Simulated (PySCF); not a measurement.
H₂AsF₃Sn (SMILES [F][Sn]([F])([F])[AsH2]), singlet, at the geometry of the source list (all electrons, no relativity).

Input for PySCF:
```python
from pyscf import gto, scf, mcscf, mrpt
import numpy

mol = gto.M(
    atom='''
F    -1.968700   -0.540700    1.769600
Sn   -0.834400   -0.057600    0.142800
F    -1.573800    1.659800   -0.662700
F    -1.157700   -1.483900   -1.270100
As    1.711400    0.145500    0.704400
H     1.834600    1.197400   -0.363600
H     1.988600   -0.920400   -0.320400
''',
    basis='sto-3g',
    charge=0,
    spin=0,
    verbose=4,
)

mf = scf.RHF(mol)
mf.kernel()
mc = mcscf.CASCI(mf, 2, 2)
mc.fix_spin_(ss=0.0)
mc.kernel()
occ = numpy.linalg.eigvalsh(mc.fcisolver.make_rdm1(mc.ci, mc.ncas, mc.nelecas))[::-1]
ss = mc.fcisolver.spin_square(mc.ci, mc.ncas, mc.nelecas)[0]
print('natural occupations', occ.round(4), ' <S^2>', round(ss, 4))
e2 = mrpt.NEVPT(mc).kernel()
print('E(NEVPT2) = %.10f' % (mc.e_tot + e2))
```

Q: What does this run give for the natural occupations of the active orbitals, NEVPT2 correction, nuclear repulsion energy, SCF-reference HOMO energy, SCF-reference HOMO-LUMO gap, total energy?

A: 
The natural occupations of the active orbitals comes out as 1.99, 0.01. The NEVPT2 correction comes out as -0.1157 Eh and the nuclear repulsion energy is 894.1164 Eh. The SCF-reference HOMO energy comes out as -7.56 eV, the SCF-reference HOMO-LUMO gap is 14.39 eV and the total energy is -8467.9937 Eh.
